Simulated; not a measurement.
H$_{3}$BN, charge -1, singlet, at a GFN2-xTB geometry (a state made from the parent by changing its charge) (a gas-phase anion, which may not be bound at this level); the program with CCSD(T)/def2-SVP.

Input for the program:
Input:
```yaml
crystal:
  periodic: [false, false, false]
  atoms:
    - {symbol: B, position_ang: [-0.62794670, 0.20581187, 0.00211756]}
    - {symbol: N, position_ang: [0.61349641, -0.32545316, -0.00406315]}
    - {symbol: H, position_ang: [-1.60366260, -0.53118715, -0.01153720]}
    - {symbol: H, position_ang: [-0.93659049, 1.42677260, 0.02111374]}
    - {symbol: H, position_ang: [1.38551168, 0.35352733, 0.00827772]}
basis:
  gaussian:
    orbitals: def2-SVP
total_charge: -1
magnetization: {spin_polarized: false}
correlation: {method: ccsd_t}
```

It wrote (shortened):

```
Functional definition: HF
442 factors; integrals over basis functions are off by at most 1.2e-3 eV
mean field evaluation 1: about -2197.4702 eV, gradient 1.6e1 eV
mean field evaluation 2: about -2197.4719 eV, gradient 1.6e1 eV
mean field evaluation 4: about -2198.3509 eV, gradient 2.6e0 eV
mean field evaluation 8: about -2198.3737 eV, gradient 6.2e-2 eV
mean field evaluation 16: about -2198.3696 eV, gradient 6.4e-1 eV
mean field -2198.37377096 eV, -80.7887459714 hartree, gradient 1.0e-6 eV, S^2 0.000000; 0 other end points of the search recorded, 0 dependent functions left out
2 core orbitals not correlated
reference -2198.37377096 eV, -80.7887459714 hartree; 6, 6 occupied and 35, 35 virtual orbitals, 442 factors
second order -7.52355153 eV of doubles, -0.00000000 eV of singles
cycle   1  -7.83727554 eV  change   -3.1e-1 eV  update   7.5e-2
cycle   2  -8.08553085 eV  change   -2.5e-1 eV  update   2.3e-2
cycle   3  -8.14726798 eV  change   -6.2e-2 eV  update   1.2e-2
cycle   4  -8.14339088 eV  change    3.9e-3 eV  update   3.3e-3
cycle   5  -8.14387661 eV  change   -4.9e-4 eV  update   1.3e-3
cycle   6  -8.14376227 eV  change    1.1e-4 eV  update   3.4e-4
cycle   7  -8.14370197 eV  change    6.0e-5 eV  update   9.1e-5
cycle   8  -8.14371924 eV  change   -1.7e-5 eV  update   3.5e-5
cycle   9  -8.14370656 eV  change    1.3e-5 eV  update   7.8e-6
perturbative correction -0.25767858 eV, -0.0094695133 hartree
Total energy: -2206.77515611 eV, -81.0974911810 hartree
```
